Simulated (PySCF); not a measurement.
## Distorted geometries of [Nd(amd)]2+

[Nd(amd)]2+ (singlet in the valence; each metal's 4f electrons, 3 of them, lie in its core potential, out of spins and levels). PySCF 2.14.0, RKS TPSS, Nd lcecp-1-SVP with ECP49, N def2-SVP, C def2-SVP, H def2-SVP; non-relativistic Hamiltonian with scalar-relativistic core potentials where named; density fitting; no spin-orbit coupling. Relaxed geometry:

```xyz
7

Nd    0.0000    0.0000   -0.2737
N     1.1327    0.0000    1.6495
N    -1.1327    0.0000    1.6495
C     0.0000    0.0000    2.3797
H     0.0000    0.0000    3.4851
H     2.0327    0.0000    2.1476
H    -2.0327    0.0000    2.1476
```

Q: Order these distorted geometries by energy above the relaxed one, lowest first.
A.
```xyz
7

Nd    0.0443   -0.0342   -0.2894
N     0.9892    0.0166    1.6636
N    -1.1329   -0.0475    1.6499
C     0.1277    0.0225    2.3907
H     0.0218    0.0731    3.4671
H     2.0233    0.0170    2.0798
H    -2.0733   -0.0476    2.2235
```
B.
```xyz
7

Nd   -0.0170    0.0135   -0.2797
N     1.1749    0.0143    1.6662
N    -1.1161    0.0084    1.6282
C    -0.0493   -0.0027    2.3681
H     0.0188   -0.0039    3.4773
H     2.0134   -0.0599    2.1781
H    -2.0247    0.0302    2.1470
```
C.
```xyz
7

Nd    0.0983   -0.0018   -0.2185
N     1.1492   -0.0326    1.5889
N    -1.2573    0.0733    1.5522
C    -0.0235   -0.0955    2.1851
H     0.0989    0.0276    3.6768
H     1.8925    0.0082    2.3696
H    -1.9581    0.0208    2.0312
```

A: B (0.25 eV), A (2.33 eV), C (3.04 eV).

Q: Which forces (eV/Å) act in the one that lies 3.04 eV up?

A: 
```
Nd   -1.23   0.20  -2.58
N     2.96  -0.23   2.17
N    14.28  -0.20  -7.55
C    -3.38   1.91   6.37
H    -0.91  -0.72  -4.29
H    -0.52  -0.19  -1.88
H   -11.19  -0.76   7.77
```
Forces carry noise of the integration grid, about 0.01 to 0.03 eV/Å.

No frequency check is given that shows the relaxed geometry to be a minimum. An lcecp potential fixes the number of 4f electrons, so in runs with it no electron can move into or out of that shell.

Timing: 4 timed runs behind this (inputs of 7 atoms) took 5.4 to 41 s of wall time each, on 2 threads of Arm Neoverse V1. The hosts were shared with other jobs.
